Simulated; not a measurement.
C$_{9}$H$_{11}$, charge +1, singlet, at a GFN2-xTB geometry (a state made from the parent by changing its charge); CCSD(T)/STO-3G run with an electronic-structure code.

Here is a job for the program.
Input:
```yaml
crystal:
  periodic: [false, false, false]
  atoms:
    - {symbol: C, position_ang: [-0.79934073, 2.70015023, -0.40966888]}
    - {symbol: C, position_ang: [-0.41640179, 1.40659339, -0.21340944]}
    - {symbol: C, position_ang: [-1.39458688, 0.38299316, 0.02756603]}
    - {symbol: C, position_ang: [-1.01167587, -0.92325683, 0.22600443]}
    - {symbol: C, position_ang: [-1.99528289, -2.01170796, 0.47846546]}
    - {symbol: C, position_ang: [0.36250764, -1.22454049, 0.18578823]}
    - {symbol: C, position_ang: [1.36247301, -0.26172591, -0.04621793]}
    - {symbol: C, position_ang: [2.79150871, -0.67792023, -0.07039299]}
    - {symbol: C, position_ang: [0.97256782, 1.04257523, -0.24385437]}
    - {symbol: H, position_ang: [-1.83930093, 2.99061929, -0.38994724]}
    - {symbol: H, position_ang: [-0.07674694, 3.48173590, -0.59204349]}
    - {symbol: H, position_ang: [-2.43787190, 0.66048195, 0.04973633]}
    - {symbol: H, position_ang: [-1.90960154, -2.78164773, -0.28684968]}
    - {symbol: H, position_ang: [-3.01330568, -1.63493882, 0.48191826]}
    - {symbol: H, position_ang: [-1.79426237, -2.48581031, 1.43798280]}
    - {symbol: H, position_ang: [0.66664538, -2.25190914, 0.34166140]}
    - {symbol: H, position_ang: [2.95255257, -1.42686105, -0.84434928]}
    - {symbol: H, position_ang: [3.44830619, 0.16551947, -0.25897682]}
    - {symbol: H, position_ang: [3.06789174, -1.13102363, 0.88048321]}
    - {symbol: H, position_ang: [1.70507933, 1.81487052, -0.42529872]}
basis:
  gaussian:
    orbitals: STO-3G
total_charge: 1
magnetization: {spin_polarized: false}
correlation: {method: ccsd_t, electrons: outside_noble_gas}
accuracy: high
```

Output, abridged:

```
Functional definition: HF
1299 factors; integrals over basis functions are off by at most 3.1e-9 eV
mean field evaluation 1: about -9326.3893 eV, gradient 2.2e1 eV
mean field evaluation 2: about -9326.8257 eV, gradient 2.2e1 eV
mean field evaluation 4: about -9328.7177 eV, gradient 2.9e0 eV
mean field evaluation 8: about -9328.7560 eV, gradient 1.1e-4 eV
mean field evaluation 16: about -9328.3154 eV, gradient 2.9e0 eV
mean field -9328.75472957 eV, -342.8254130546 hartree, gradient 6.0e-8 eV, S^2 0.000000; 0 other end points of the search recorded, 0 dependent functions left out; unrestricted orbitals would lower it
9 core orbitals not correlated
reference -9328.75472957 eV, -342.8254130546 hartree; 23, 23 occupied and 24, 24 virtual orbitals, 1299 factors
second order -13.82466648 eV of doubles, -0.00000000 eV of singles
cycle   1  -15.57930887 eV  change    -1.8e0 eV  update   1.2e-1
cycle   2  -16.46525307 eV  change   -8.9e-1 eV  update   4.9e-2
cycle   3  -16.67855563 eV  change   -2.1e-1 eV  update   2.2e-2
cycle   4  -16.69941295 eV  change   -2.1e-2 eV  update   7.2e-3
cycle   5  -16.69728056 eV  change    2.1e-3 eV  update   3.2e-3
cycle   6  -16.69324852 eV  change    4.0e-3 eV  update   1.1e-3
cycle   7  -16.69256905 eV  change    6.8e-4 eV  update   5.5e-4
cycle   8  -16.69276316 eV  change   -1.9e-4 eV  update   2.4e-4
cycle   9  -16.69282453 eV  change   -6.1e-5 eV  update   9.4e-5
cycle  10  -16.69280720 eV  change    1.7e-5 eV  update   4.9e-5
cycle  11  -16.69279864 eV  change    8.6e-6 eV  update   1.8e-5
cycle  12  -16.69280805 eV  change   -9.4e-6 eV  update   5.6e-6
cycle  13  -16.69281701 eV  change   -9.0e-6 eV  update   2.3e-6
cycle  14  -16.69282035 eV  change   -3.3e-6 eV  update   9.3e-7
cycle  15  -16.69282032 eV  change    3.1e-8 eV  update   2.8e-7
cycle  16  -16.69282031 eV  change    8.0e-9 eV  update   1.2e-7
cycle  17  -16.69282039 eV  change   -7.8e-8 eV  update   7.2e-8
cycle  18  -16.69282032 eV  change    7.1e-8 eV  update   4.5e-8
cycle  19  -16.69281916 eV  change    1.2e-6 eV  update   2.1e-7
cycle  20  -16.69281903 eV  change    1.3e-7 eV  update   6.7e-8
cycle  21  -16.69281891 eV  change    1.2e-7 eV  update   3.5e-8
cycle  22  -16.69281886 eV  change    4.3e-8 eV  update   1.4e-8
cycle  23  -16.69281886 eV  change    1.7e-9 eV  update   5.8e-9
cycle  24  -16.69281886 eV  change   8.0e-10 eV  update   2.8e-9
perturbative correction -0.44199117 eV, -0.0162428758 hartree
Total energy: -9345.88953959 eV, -343.4551057087 hartree
```
